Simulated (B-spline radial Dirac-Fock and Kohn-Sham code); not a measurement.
Core-level shifts of lawrencium with charge state

The computed values come from a radial B-spline solver: relaxed Dirac-Fock hole states (ΔSCF) with Breit and QED corrections and a finite nucleus. Each ion is free and in its tabulated ground configuration. The model has no electron correlation.

Reference: Lr⁶²⁺, [Kr] 4d5, with L1 (2s) 33763.5 eV, L2 (2p1/2) 32779.4 eV, M1 (3s) 11486.3 eV, M5 (3d5/2) 8423.0 eV, N1 (4s) 5323.3 eV. Shifts from it, in eV (a dash: the subshell is empty, belongs to an open shell averaged over j, or its hole state is left out as unreliable):

```csv
ion,configuration,L1 (2s),L2 (2p1/2),M1 (3s),M5 (3d5/2),N1 (4s)
Lr⁶³⁺,[Kr] 4d4,+123.1,+124.2,+110.1,+110.0,+88.1
Lr⁶⁴⁺,[Kr] 4d3,+247.4,+249.6,+221.1,+220.9,+176.7
Lr⁶⁵⁺,[Kr] 4d2,+372.9,+376.2,+333.0,+332.7,+265.9
Lr⁶⁶⁺,[Kr] 4d1,+499.5,+504.0,+445.8,+445.4,+355.7
Lr⁶⁷⁺,[Ar] 3d10 4s2 4p6,+627.2,+633.0,+559.5,+559.0,+446.0
Lr⁶⁸⁺,[Ar] 3d10 4s2 4p5,+757.2,+765.2,+672.7,+673.0,+531.2
Lr⁶⁹⁺,[Ar] 3d10 4s2 4p4,+888.1,+898.4,+786.7,+787.7,+616.9
Lr⁷⁰⁺,[Ar] 3d10 4s2 4p3,+1020.0,–,+901.3,+903.1,+703.0
```
